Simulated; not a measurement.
The zirconium ion Zr+, 39 electrons, occupied as [Kr] 4d2 5s1 (the NIST ground configuration).

Method: scalar-relativistic Kohn-Sham, AM05, spin-polarised, spherical densities, finite nucleus; open shells are filled with parallel spins first (spin-orbit coupling, left out, can overturn this in heavy ions); Fermi nuclear charge, rms radius 4.2694 fm; computed with a radial shooting solver on a logarithmic mesh with Libxc functionals.

Energy parts (eV):
total: -97812.113
kinetic: 100546.016
electron-nucleus: -235369.989
Hartree: 40005.089
exchange-correlation: -2993.229

Orbitals (lengths in bohr, moments of r in powers of bohr; <r^-3> diverges for s and p1/2):
orbital,occ.,eigenvalue (eV),<r^-3>
1s up,1,-17807.06,-
1s down,1,-17807.04,-
2s up,1,-2473.588,-
2s down,1,-2473.422,-
2p up,3,-2207.636,2150
2p down,3,-2207.509,2150
3s up,1,-410.4006,-
3s down,1,-410.2837,-
3p up,3,-323.7926,346.1
3p down,3,-323.6640,346.1
3d up,5,-181.3979,45.06
3d down,5,-181.2182,45.07
4s up,1,-61.4563,-
4s down,1,-60.4324,-
4p up,3,-39.5426,45.02
4p down,3,-38.3211,46.02
4d up,2,-10.6404,2.592
5s up,1,-10.5819,-
4d down,0,-8.8640,2.718
5p up,0,-6.6607,4.684

The highest occupied level is 5s up at -10.582 eV. Spin moment in Bohr magnetons: 3.

Time and hardware: the run behind this took 0.22 s of wall time on one thread (processor not recorded).
